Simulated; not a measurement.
Isoelectronic series with 68 electrons, each ion in its NIST ground configuration. All-electron calculation, Dirac Kohn-Sham, PBE, spin-unpolarised, spherical densities, finite nucleus; open shells fill j = l - 1/2 first; Fermi nuclear charge, rms radius of each element as measured or else 0.836 A^(1/3) + 0.57 fm. Program: a radial shooting solver on a logarithmic mesh with Libxc functionals. Total energies (hartree) and orbital eigenvalues (hartree) (* marks an orbital that is empty in some or all of the ions):

ion    configuration  E (hartree)      4f7/2      4f5/2     6s1/2*      5p3/2
Er     [Xe] 4f12 6s2  -13098.4073   -0.09570   -0.13541   -0.14084   -0.91292
Yb2+       [Xe] 4f14  -14073.5932   -0.62596   -0.67446   -0.56038   -1.48462
Hf4+       [Xe] 4f14  -15092.7900   -2.09635   -2.16082   -1.29100   -2.69492
W6+        [Xe] 4f14  -16155.9379   -3.96929   -4.05236   -2.20109   -4.14957
Os8+       [Xe] 4f14  -17263.6483   -6.18113   -6.28578   -3.27048   -5.81462
Pt10+      [Xe] 4f14  -18416.7676   -8.70292   -8.83241   -4.49083   -7.67657
Hg12+      [Xe] 4f14  -19616.1428  -11.51746  -11.67538   -5.85768   -9.72796
Pb14+      [Xe] 4f14  -20862.8065  -14.61344  -14.80369   -7.36858  -11.96415
Po16+      [Xe] 4f14  -22157.8168  -17.98290  -18.20974   -9.02238  -14.38209
Rn18+      [Xe] 4f14  -23502.2560  -21.62002  -21.88803  -10.81878  -16.97976
Th22+      [Xe] 4f14  -26345.7525  -29.68017  -30.04573  -14.84184  -22.70918
U24+       [Xe] 4f14  -27847.5851  -34.09687  -34.51956  -17.07078  -25.83949
Pu26+      [Xe] 4f14  -29405.3120  -38.76798  -39.25387  -19.44709  -29.14636
Cm28+      [Xe] 4f14  -31021.5038  -43.69138  -44.24696  -21.97336  -32.62967
Cf30+      [Xe] 4f14  -32696.9865  -48.86554  -49.49771  -24.65153  -36.28957
Fm32+      [Xe] 4f14  -34434.5716  -54.28885  -55.00493  -27.48485  -40.12626
No34+      [Xe] 4f14  -36237.2664  -59.95987  -60.76762  -30.47700  -44.14000

Estimate the row of Ra20+ ([Xe] 4f14).

Answer. E (hartree) -24897.8567; 4f7/2 -25.52026; 4f5/2 -25.83440; 6s1/2* -12.75831; 5p3/2 -19.75575.

Run times: 18 timed runs behind this needed 0.15 to 0.2 s of wall time each (median 0.16 s), on one thread (processor not recorded).
